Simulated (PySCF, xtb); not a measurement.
In2(mu-F)2(Cl)4 (Cl4F2In2), SMILES [Cl][In]([F])[Cl].[F][In]([Cl])[Cl] (of the two monomers; the molecule is their bridged dimer), neutral, multiplicity 1.

Harmonic wavenumbers (cm⁻¹) from GFN2-xTB in xtb at its own minimum, in rising order: 12, 20, 45, 51, 61, 64, 64, 78, 99, 115, 172, 223, 229, 239, 285, 287, 350, 355.

Question: What does PBE0-D3(BJ)/def2-SVP in PySCF give at its own minimum? (Estimate from the structure and the level; the computed values follow.)

Answer: 23, 37, 63, 68, 80, 86, 92, 127, 171, 192, 360, 367, 385, 388, 418, 422, 450, 456. Paired by order, the mean absolute difference is 80 cm⁻¹ and the zero-point energies are 3.9 and 6.0 kcal/mol.
